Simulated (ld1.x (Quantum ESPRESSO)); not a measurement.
# Fr: PAW pseudisation with PBE, scalar-relativistic reference atom.

ld1.x (Quantum ESPRESSO) 7.5 input, shortened:

```
&input
   title='Fr', zed=87., rel=1, dft='PBE', iswitch=3,
   config='[Rn] 6d-2 7s1 7p0'
 /
 &inputp
   pseudotype=3, lpaw=.true., tm=.true., lloc=-1, rcloc=3.25,
   nlcc=.false.,
   which_augfun='PSQ', rmatch_augfun_nc=.true.
 /
6
7S  1  0   1.00   0.00  3.25  4.55  0.0
7S  1  0   0.00   2.50  3.25  4.55  0.0
7P  2  1   0.00   0.00  3.40  4.35  0.0
7P  2  1   0.00   2.95  3.40  4.35  0.0
6D  3  2  -2.00  -0.15  4.20  4.70  0.0
6D  3  2  -2.00   2.00  4.20  4.70  0.0
 &test
   configts(1)='7s1 7p0'
 /
```

Problem. Is a potential produced?

Solution. No. ld1.x (Quantum ESPRESSO) 7.5 stopped with "run_pseudo: Errors in PS-KS equation": the pseudo-atom solver did not find the valence states with the expected number of nodes, which is the usual sign of a ghost state. Before that it printed "Warning: n=1, l=0 expected 0 nodes, found 1".

Timing: the run behind this lasted 0.79 s of wall time on one thread (processor not recorded).
